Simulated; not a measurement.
```yaml
crystal:
  periodic: [false, false, false]
  atoms:
    - {symbol: Sn, position_ang: [-2.171866, 0.592998, 0.329637]}
    - {symbol: Sn, position_ang: [-0.039339, -0.624282, -1.670847]}
    - {symbol: Sn, position_ang: [-0.465583, -1.648741, 1.493780]}
    - {symbol: Sn, position_ang: [0.374155, 2.241853, 0.012951]}
    - {symbol: Cl, position_ang: [0.103792, -3.161859, -0.536001]}
    - {symbol: Cl, position_ang: [-0.719806, 1.107838, 2.495142]}
    - {symbol: Cl, position_ang: [1.179544, 1.760542, -2.409131]}
    - {symbol: Cl, position_ang: [1.739113, -0.268350, 0.284460]}
basis:
  gaussian: {orbitals: def2-TZVP}
total_charge: 1
magnetization: {spin_polarized: true, initial_magnetization: 1}
hamiltonian: {xc: pbe0, dispersion: d4}
scf: {omitted_lower_state_checks: [starts]}
output: {orbitals: {seedname: orbitals}}
```

```sh
$ dft run in.yaml --threads 4 --pin off --events-out ev --progress --plain --max-ram 4787MiB
```

(1) Does this run fit into the memory that it is given?

Results:

(1) No. It has 348 basis functions, and the program plans for 6 GiB where 5 GiB are given.

The PBE0-D4/def2-TZVP single point behind this (8 atoms in its input) lasted 9.5 s of wall time on 4 threads of Arm Neoverse N1. The host was shared, so the time is rough. The program was a development build.
